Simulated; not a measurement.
Reactions of BrClFH3Si2, SMILES `F[Si]([SiH3])(Cl)Br`.

Isolated molecules relaxed with PBE0-D4/def2-TZVP; ΔE leaves out vibrations. CCSD(T)/CBS is the MP2 limit (def2-TZVPP, def2-QZVPP) plus CCSD(T) − MP2 in def2-TZVPP, frozen cores. This one scheme is used for every species, atoms too. DFT in def2-TZVPP. B3LYP here is the variant with VWN-RPA as its local correlation; programs differ in this. Open shells (•) are unrestricted, without spin–orbit coupling. Spin–orbit coupling would lower the free atoms: clearly for Br. Bonds to Br, Ge are less sure, by a few kJ/mol each and by 10 to 20 or more in all where they break to atoms, as the def2 sets lack core-valence functions. Scalar relativity is left out up to krypton. Each species was taken in one conformer, which may not be the lowest.

| reaction | B3LYP-D4 (kcal/mol) | ωB97M-V (kcal/mol) | PBE-D4 (kcal/mol) | CCSD(T)/CBS(def2) (kcal/mol) |
| --- | --- | --- | --- | --- |
| `F[Si]([SiH3])(Cl)Br` → `Cl[Si]Br` + `F[SiH3]` | 35.1 | 35.1 | 38.2 | 37.6 |
| `F[Si]([SiH3])(Cl)Br` + CH₄ → `C[Si](F)(Cl)Br` + SiH₄ | -1.6 | -4.2 | 0.5 | -2.9 |
| `F[Si]([SiH3])(Cl)Br` + `BO` → `OB[Si](F)([SiH3])Cl` + HBr | 28.2 | 29.6 | 26.4 | 29.4 |
| `F[Si]([SiH3])(Cl)Br` + `[CH3][GeH]([CH3])[PH2]` → `C[Si](F)(Cl)Br` + `[CH3][GeH]([SiH3])[PH2]` | -11.1 | -12.0 | -10.5 | -11.2 |
| `F[Si]([SiH3])(Cl)Br` + H₂ → `[SiH3][SiH](Cl)Br` + H–F | 29.6 | 29.5 | 27.8 | 28.1 |
| `F[Si]([SiH3])(Cl)Br` + H–F → `F[Si](F)([SiH3])Cl` + HBr | -13.0 | -12.9 | -10.2 | -11.5 |
| `F[Si]([SiH3])(Cl)Br` + `OCC1=CB1` → `[SiH3]CC1=CB1` + `O[Si](F)(Cl)Br` | -45.1 | -47.6 | -40.8 | -47.7 |
| `F[Si]([SiH3])(Cl)Br` + `COB(O)S` → `OB(S)O[SiH3]` + `C[Si](F)(Cl)Br` | -44.3 | -46.5 | -39.6 | -46.3 |
| `F[Si]([SiH3])(Cl)Br` → Br• + `F[Si]([SiH3])Cl`• | 93.4 | 97.8 | 96.1 | 101.2 |
| `F[Si]([SiH3])(Cl)Br` + H₂ → `F[SiH]([SiH3])Cl` + HBr | 19.5 | 19.7 | 20.4 | 20.0 |

Largest T1 diagnostic: 0.015, for `F[Si]([SiH3])Cl`•.

Wall-clock times of runs on species here (2 to 13 atoms): PBE-D4/def2-TZVPP single point (22 runs), 0.1 to 3.5 s each; B97M-V/def2-TZVPP single point (19 runs), 0.15 to 15 s each; MP2/def2-QZVPP single point (13 runs), 6 to 31 s each; PBE0-D4/def2-TZVP vibrational analysis (19 runs), 0.15 s to 2.8 min each. They ran on 2 to 4 threads of various AMD EPYC, Arm Neoverse and Intel Xeon processors (where recorded). Some hosts were shared with other jobs. The program was a development build.
